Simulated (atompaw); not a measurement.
## Pseudopotential generation for Ba: PAW (atompaw), PBE, scalar-relativistic.

- Element: Ba (Z = 56)
- Generator: atompaw 4.2.0.5
- Type: PAW
- Functional: PBE
- Relativity: scalar-relativistic
- Frozen core: [Kr] 4d10 5s2
- Valence charge: 8
- Reference configuration: 5p6 5d0 6s1 6p0 (charge +1)
- Partial waves: 6s (bound): rc 3.00 bohr; 6s channel at 0.45 Ry: rc 3.00 bohr; 5p (bound): rc 3.00 bohr; 6p (bound, empty): rc 3.00 bohr; 5d (bound, empty): rc 3.00 bohr; 5d channel at 0.85 Ry: rc 3.00 bohr
- Local potential: troulliermartins scheme with l = 3 at 0 Ry, radius 2.35 bohr
- Core correction: smooth core density matched at 2.90 bohr
- Augmentation charge: sinc compensation charge, radius 2.30 bohr; PAW radius 3.00 bohr; waves and projectors: custom polynom2 7 10 vanderbiltortho

All-electron outer shells of the reference configuration (PBE, scalar-relativistic, ld1.x):

```csv
shell,level (eV),outermost node (bohr),outermost maximum (bohr)
5s,-39.34,0.80,1.47
5p,-24.36,0.86,1.67
6s,-7.58,1.95,3.86
5d,-7.07,1.00,2.40
6p,-4.99,2.32,4.83
```

Task: Is a potential produced?

Result: No. atompaw 4.2.0.5 stopped with "atompaw: The overlap operator has at least one negative eigenvalue!": the overlap operator built from these waves and projectors is not positive definite.

Timing: the atompaw run behind this lasted 2.7 s of wall time on one thread (processor not recorded).
